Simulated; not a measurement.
Values are calculated unless marked as measured or tabulated.
Task: The mean radii <r> (bohr) of the occupied orbitals of an atom or ion are listed with their occupations. Level of theory: non-relativistic Kohn-Sham, LB94 model potential, spin-polarised, spherical densities, point nucleus (a radial shooting solver on a logarithmic mesh with Libxc functionals).

| orbital | occ. | <r> |
|---|---|---|
| 1s up | 1 | 0.01718 |
| 1s down | 1 | 0.01718 |
| 2s up | 1 | 0.07197 |
| 2s down | 1 | 0.07197 |
| 2p up | 3 | 0.06070 |
| 2p down | 3 | 0.06070 |
| 3s up | 1 | 0.1796 |
| 3s down | 1 | 0.1796 |
| 3p up | 3 | 0.1705 |
| 3p down | 3 | 0.1705 |
| 3d up | 5 | 0.1479 |
| 3d down | 5 | 0.1479 |
| 4s down | 1 | 0.3850 |
| 4s up | 1 | 0.3848 |
| 4p down | 3 | 0.3847 |
| 4p up | 3 | 0.3844 |
| 4d down | 5 | 0.3812 |
| 4d up | 5 | 0.3808 |
| 4f down | 7 | 0.3672 |
| 4f up | 7 | 0.3666 |
| 5s up | 1 | 0.7254 |

Name the element and its charge. Open shells, if any, are filled with parallel spins first.

Result: Z = 88, radium, charge +27: Ra27+ in [Kr] 4d10 4f14 5s1. The 1s radius gives Z: for a bare nucleus <r> = 1.5/Z, 0.01705 bohr for Z = 88, and screening makes it slightly larger (0.01718 here). The occupations add up to 61, and the charge is Z minus that.

Time and hardware: the run behind this needed 0.3 s of wall time on one thread (processor not recorded).
